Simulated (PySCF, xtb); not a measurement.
C3H6BN3, SMILES C#C/C=N/B(N)N.

GFN2-xTB (xtb 6.7.1) at its own geometry gives an orbital gap of 2.47 eV and a dipole moment of 0.92 D.

Geometry: B3LYP-D3(BJ)/def2-SVP. The structure was generated by enumeration; whether it is a known compound was not checked. The values are those of a single conformer.

What does PySCF with B3LYP/def2-TZVP give? (The exact figures need the calculation; the answer reports its results.)

gap 5.17 eV (levels -6.73 and -1.56 eV), dipole 1.56 D.
